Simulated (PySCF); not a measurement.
Isomers of C6H9FOSi, mass 144.041 u with the commonest isotopes. Method: PBE0/pcSseg-1 in PySCF (dipole) on a GFN2-xTB geometry, gas phase. One conformer each, none proved a minimum here; rigid rotors.

Question: Order these by rotational constant A, smallest first.
A. `[CH2:1]=[CH:2][Si@@H:3]([C:4]#[C:5][CH2:6][F:7])[O:8][CH3:9]` with C1–C2–Si3–C4 64°, C2–Si3–O8–C9 -175°
B. `[CH3:1][SiH:2]([CH3:3])[c:4]1[o:5][cH:6][cH:7][c:8]1[F:9]` with C1–Si2–C4–O5 60°
C. `[CH2:1]=[CH:2][C@@H:3]1[C:4](=[CH2:5])[C@@H:6]1[O:7][SiH2:8][F:9]` with C1–C2–C3–C4 -156°, C4–C6–O7–Si8 -36°, C6–O7–Si8–F9 163°
D. `[CH2:1]=[CH:2][C:3]1=[C:4]([F:5])[Si@H:6]([O:7][CH3:8])[CH2:9]1` with C1–C2–C3–C4 180°, C4–Si6–O7–C8 90°

Answer: A (1689 MHz), C (1907 MHz), B (2088 MHz), D (2590 MHz).

Question: Order these by rotational constant B, smallest first.
A. `[CH3:1][SiH:2]([CH3:3])[c:4]1[o:5][cH:6][cH:7][c:8]1[F:9]` with C1–Si2–C4–O5 60°
B. `[CH2:1]=[CH:2][C:3]1=[C:4]([F:5])[Si@H:6]([O:7][CH3:8])[CH2:9]1` with C1–C2–C3–C4 180°, C4–Si6–O7–C8 90°
C. `[CH2:1]=[CH:2][C@@H:3]1[C:4](=[CH2:5])[C@@H:6]1[O:7][SiH2:8][F:9]` with C1–C2–C3–C4 -156°, C4–C6–O7–Si8 -36°, C6–O7–Si8–F9 163°
D. `[CH:1]#[C:2]/[CH:3]=[C:4](\[CH2:5][CH2:6][F:7])[SiH2:8][OH:9]` with C3–C4–C5–C6 86°, C4–C5–C6–F7 66°, C3–C4–Si8–O9 -162°, C4–Si8–O9–H 49°
E. `[CH2:1]=[CH:2][Si@@H:3]([C:4]#[C:5][CH2:6][F:7])[O:8][CH3:9]` with C1–C2–Si3–C4 64°, C2–Si3–O8–C9 -175°

Answer: E (671.8 MHz), B (795.2 MHz), C (916.4 MHz), D (940.2 MHz), A (1076 MHz).

Question: Order these by dipole moment, smallest first.
A. `[CH:1]#[C:2]/[CH:3]=[C:4](\[CH2:5][CH2:6][F:7])[SiH2:8][OH:9]` with C3–C4–C5–C6 86°, C4–C5–C6–F7 66°, C3–C4–Si8–O9 -162°, C4–Si8–O9–H 49°
B. `[CH2:1]=[CH:2][C:3]1=[C:4]([F:5])[Si@H:6]([O:7][CH3:8])[CH2:9]1` with C1–C2–C3–C4 180°, C4–Si6–O7–C8 90°
C. `[CH2:1]=[CH:2][C@@H:3]1[C:4](=[CH2:5])[C@@H:6]1[O:7][SiH2:8][F:9]` with C1–C2–C3–C4 -156°, C4–C6–O7–Si8 -36°, C6–O7–Si8–F9 163°
D. `[CH2:1]=[CH:2][Si@@H:3]([C:4]#[C:5][CH2:6][F:7])[O:8][CH3:9]` with C1–C2–Si3–C4 64°, C2–Si3–O8–C9 -175°
E. `[CH3:1][SiH:2]([CH3:3])[c:4]1[o:5][cH:6][cH:7][c:8]1[F:9]` with C1–Si2–C4–O5 60°

Answer: E (0.80 D), D (1.09 D), B (1.73 D), A (2.53 D), C (2.83 D).

| SMILES | point group | Ia (u·Å²) | Ib (u·Å²) | Ic (u·Å²) | κ | μa (D) | μb (D) | μc (D) |
| --- | --- | --- | --- | --- | --- | --- | --- | --- |
| C=C[C@@H]1C(=C)[C@@H]1O[SiH2]F | C1 | 264.99 | 551.50 | 702.94 | -0.67 | 2.74 | 0.02 | 0.71 |
| C[SiH](C)c1occc1F | C1 | 242.08 | 469.82 | 653.42 | -0.54 | 0.33 | 0.63 | 0.35 |
| C#C/C=C(\CCF)[SiH2]O | C1 | 261.98 | 537.53 | 739.20 | -0.59 | 2.21 | 1.22 | 0.21 |
| C=CC1=C(F)[Si@H](OC)C1 | C1 | 195.12 | 635.51 | 762.68 | -0.86 | 1.45 | 0.91 | 0.25 |
| C=C[Si@@H](C#CCF)OC | C1 | 299.15 | 752.24 | 1009.53 | -0.71 | 0.26 | 0.95 | 0.45 |

Time and hardware: 5 timed runs behind this (PBE0/pcSseg-1 NMR shielding; inputs of 18 atoms) needed 35 s to 2.1 min of wall time each (median 81 s), on one thread of various Arm Neoverse and Intel Xeon processors. The hosts were shared with other jobs, which can slow a run.
